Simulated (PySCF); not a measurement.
# `C=C(C)[C@H](C)CC`, C7H14

Molfile (atoms numbered from 1):
```
C7H14
     RDKit          3D

 21 20  0  0  0  0  0  0  0  0999 V2000
   -1.2040   -1.8259    0.8239 C   0  0  0  0  0  0  0  0  0  0  0  0
   -0.9344   -0.7598    0.0613 C   0  0  0  0  0  0  0  0  0  0  0  0
   -1.5695   -0.5793   -1.2862 C   0  0  0  0  0  0  0  0  0  0  0  0
    0.0247    0.3144    0.5328 C   0  0  2  0  0  0  0  0  0  0  0  0
   -0.6834    1.6534    0.7386 C   0  0  0  0  0  0  0  0  0  0  0  0
    1.2328    0.4729   -0.3995 C   0  0  0  0  0  0  0  0  0  0  0  0
    2.0315   -0.8030   -0.6034 C   0  0  0  0  0  0  0  0  0  0  0  0
   -0.7339   -1.9542    1.8035 H   0  0  0  0  0  0  0  0  0  0  0  0
   -1.9017   -2.6031    0.4980 H   0  0  0  0  0  0  0  0  0  0  0  0
   -2.1516    0.3556   -1.3354 H   0  0  0  0  0  0  0  0  0  0  0  0
   -2.2451   -1.4122   -1.5252 H   0  0  0  0  0  0  0  0  0  0  0  0
   -0.8104   -0.5183   -2.0837 H   0  0  0  0  0  0  0  0  0  0  0  0
    0.4101   -0.0151    1.5143 H   0  0  0  0  0  0  0  0  0  0  0  0
    0.0063    2.3949    1.1714 H   0  0  0  0  0  0  0  0  0  0  0  0
   -1.5428    1.5498    1.4180 H   0  0  0  0  0  0  0  0  0  0  0  0
   -1.0522    2.0672   -0.2136 H   0  0  0  0  0  0  0  0  0  0  0  0
    0.8920    0.8655   -1.3746 H   0  0  0  0  0  0  0  0  0  0  0  0
    1.8859    1.2574    0.0204 H   0  0  0  0  0  0  0  0  0  0  0  0
    1.4209   -1.5933   -1.0674 H   0  0  0  0  0  0  0  0  0  0  0  0
    2.9075   -0.6310   -1.2472 H   0  0  0  0  0  0  0  0  0  0  0  0
    2.3952   -1.2006    0.3580 H   0  0  0  0  0  0  0  0  0  0  0  0
  1  2  2  0
  2  3  1  0
  2  4  1  0
  4  5  1  0
  4  6  1  0
  6  7  1  0
  1  8  1  0
  1  9  1  0
  3 10  1  0
  3 11  1  0
  3 12  1  0
  4 13  1  1
  5 14  1  0
  5 15  1  0
  5 16  1  0
  6 17  1  0
  6 18  1  0
  7 19  1  0
  7 20  1  0
  7 21  1  0
M  END
```

Computed with TDDFT CAM-B3LYP/aug-cc-pVDZ excited states, vertical, gas phase in PySCF. Geometry: PBE0-D3(BJ)/def2-SVP.

**Question.** How strongly do the lowest singlets absorb one photon, and two photons of half the energy?

**Answer.** δ for parallel linear polarisation; σ at the peak of a Lorentzian of half width 0.1 eV, single beam; Ω is circular over linear.
```csv
state,E (eV),f,photon λ (nm),δ (au),σ (GM),Ω,main
S1,6.31,0.016,393,81.9,1.19,1.32,"HOMO→LUMO 0.69, HOMO→LUMO+3 0.12"
S2,6.67,0.215,372,150,2.45,0.22,"HOMO→LUMO+4 0.41, HOMO→LUMO+2 0.36"
S3,6.83,0.005,363,5.81,0.10,1.27,"HOMO→LUMO+3 0.53, HOMO→LUMO+1 0.18"
S4,6.94,0.008,357,56.8,1.00,1.46,"HOMO→LUMO+1 0.41, HOMO→LUMO 0.20"
S5,7.30,0.120,340,43.4,0.85,0.69,"HOMO→LUMO+2 0.40, HOMO→LUMO+4 0.29"
S6,7.51,0.002,330,36.9,0.76,1.47,"HOMO→LUMO+6 0.42, HOMO→LUMO+5 0.34"
```

Among these, the strongest one-photon state is S2, the strongest two-photon state S2, with a dipole change of 2.3 D (relaxed, norm of the difference vector).

The PySCF run behind this (21 atoms in its input) took 80 s (wall time) on one thread of Intel Xeon Platinum 8559C. The host was shared with other jobs.
